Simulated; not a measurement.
All-electron atom: At IV in [Hg] 6p2 (the NIST ground configuration).

Method: scalar-relativistic Kohn-Sham, PBE, spin-unpolarised, spherical densities, finite nucleus; Fermi nuclear charge, rms radius 5.5391 fm; computed with a radial shooting solver on a logarithmic mesh with Libxc functionals.

Energy parts (hartree):
| part | energy |
|---|---|
| total | -22857.8489 |
| kinetic | 26095.2495 |
| electron-nucleus | -57168.3147 |
| Hartree | 8625.3027 |
| exchange-correlation | -410.0864 |

Orbitals (lengths in bohr, moments of r in powers of bohr):
| orbital | occ. | eigenvalue (hartree) | <r^2> |
|---|---|---|---|
| 1s | 2 | -3523.814 | 0.0003253 |
| 2s | 2 | -639.8160 | 0.004911 |
| 2p | 6 | -544.5709 | 0.004236 |
| 3s | 2 | -156.9607 | 0.03151 |
| 3p | 6 | -129.9233 | 0.03294 |
| 3d | 10 | -103.5447 | 0.02731 |
| 4s | 2 | -37.82158 | 0.1489 |
| 4p | 6 | -28.96231 | 0.1713 |
| 4d | 10 | -19.07869 | 0.1903 |
| 4f | 14 | -8.26647 | 0.2070 |
| 5s | 2 | -7.96003 | 0.6957 |
| 5p | 6 | -5.40421 | 0.8992 |
| 5d | 10 | -2.55866 | 1.418 |
| 6s | 2 | -1.73664 | 3.810 |
| 6p | 2 | -1.18726 | 5.699 |
| 7s | 0 | -0.64627 | 17.18 |
| 5f | 0 | -0.48735 | 9.494 |

The highest occupied level is 6p at -32.307 eV. Summed over all electrons, <r^2> = 46.68 bohr^2, which gives a Langevin (diamagnetic) susceptibility term of -37 x 10^-6 cm^3/mol. The electron density at the nucleus is 3.807e+06 e/bohr^3 (large components only). The density falls to 0.001 e/bohr^3 at r = 3.77 bohr. For comparison, the ionisation energy in NIST's Atomic Spectra Database is 39.650 eV (semi-empirical). In exact Kohn-Sham theory the highest level is minus the ionisation energy, but local and semilocal functionals leave it too shallow, through self-interaction and a potential that decays too fast; potentials with the right tail come closer.

Beside tabulated values, note that spin-unpolarised runs miss the spin-polarisation part of the exchange energy of open shells, and scalar-relativistic runs lack spin-orbit coupling.

Time and hardware: the run behind this took 0.16 s (wall time) on one thread (processor not recorded).
